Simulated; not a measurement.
The structure below was handed to an optimiser as a first guess. AlH5, start shape: pentagonal planar.

```xyz
6

Al     0.0000     0.0000     0.0000
H      1.5608     0.0000     0.0000
H      0.4823     1.4844     0.0000
H     -1.2627     0.9174     0.0000
H     -1.2627    -0.9174     0.0000
H      0.4823    -1.4844     0.0000
```
Charge 0, spin multiplicity 1.

### Question
Describe the outcome of relaxing it with frozen-core MP2/def2-TZVP, restricted.

### Answer
After 92 energy evaluations the energy has fallen by 788.3 kJ/mol and it ends as a complex of AlH3 + H2 (closest contact H5···H6 2.9 Å), SMILES [AlH3].[H][H]. Against the intended bonding: No longer counted as bonds: Al1–H4 (1.56 → 5.21 Å), Al1–H5 (1.56 → 4.48 Å). Newly counted as bonds: H4–H5 (1.83 → 0.74 Å). The end point (Cs): very flat minimum (lowest mode 14 cm⁻¹; its symmetry is not resolved).

Final geometry:
```xyz
6

Al     1.5853     0.3100     0.0000
H      2.6705    -0.8340    -0.0001
H      2.0310     1.8225     0.0000
H     -3.5333    -0.6804    -0.0001
H     -2.8054    -0.5590     0.0000
H      0.0519    -0.0590     0.0002
```

Another start of this set ends 9.85 kJ/mol lower at this level (AlH3 + H2, closest contact Al···H 2.26 Å; Cs). Distances between the pieces and their soft modes are only loosely converged. Bonds are judged by distance (1.2 times the sum of covalent radii, 1.32 for bridging hydrogen, 1.5 where pieces are held stiffly; atoms across a flat four-ring of two O, N, S or halogen bridges, and doubly bridged s-block atoms, are not joined).
